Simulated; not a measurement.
1s eigenvalue (eV) across the periodic table, neutral atoms in their NIST ground configurations, period by period with the f blocks last; some elements are not shown. Method: scalar-relativistic Kohn-Sham, BLYP, spin-unpolarised, spherical densities, finite nucleus; Fermi nuclear charge, rms radius of each element as measured or else 0.836 A^(1/3) + 0.57 fm; computed with a radial shooting solver on a logarithmic mesh with Libxc functionals.

He -15.916
Li -52.066  Be -106.58  B -181.06  C -273.94  N -385.37  O -515.45  F -664.23  Ne -831.76
Mg -1260.7  Al -1512.3  Si -1787.2  P -2085.5  S -2407.4  Cl -2752.9  Ar -3122.0
K -3523.9  Ca -3951.1  Sc -4399.1  Ti -4870.8  V -5366.7  Cr -5883.1  Mn -6431.7  Fe -7001.2  Co -7595.4  Ni -8214.6  Cu -8853.7  Zn -9528.3  Ga -10233  Ge -10964  As -11722  Se -12508  Br -13321  Kr -14162
Rb -15037  Sr -15940  Zr -17828  Nb -18812  Mo -19826  Tc -20872  Ru -21941  Rh -23042  Pd -24170  Ag -25333  Cd -26529  In -27757  Sn -29017  Sb -30308  Te -31632  I -32987  Xe -34375
Cs -35802  Ba -37261  Lu -63232  Hf -65272  Ta -67354  W -69477  Re -71644  Os -73853  Ir -76108  Pt -78404  Au -80749  Hg -83144  Tl -85589  Pb -88082  Bi -90625  Po -93219  At -95866  Rn -98560
Fr -101320  Ra -104130  Lr -153760  Rf -157660  Db -161640  Sg -165710  Bh -169880  Hs -174140
La -38753  Ce -40272  Pr -41818  Nd -43403  Pm -45023  Sm -46678  Eu -48368  Gd -50101  Tb -51858  Dy -53657  Ho -55494  Er -57368  Tm -59282  Yb -61234
Ac -107000  Th -109920  Pa -112900  U -115930  Np -119030  Pu -122180  Am -125410  Cm -128710  Bk -132070  Cf -135500  Es -139000  Fm -142570  Md -146220  No -149950

Cost: 105 timed runs behind this took 0.08 to 5.6 s of wall time each (median 0.17 s), on one thread (processor not recorded).
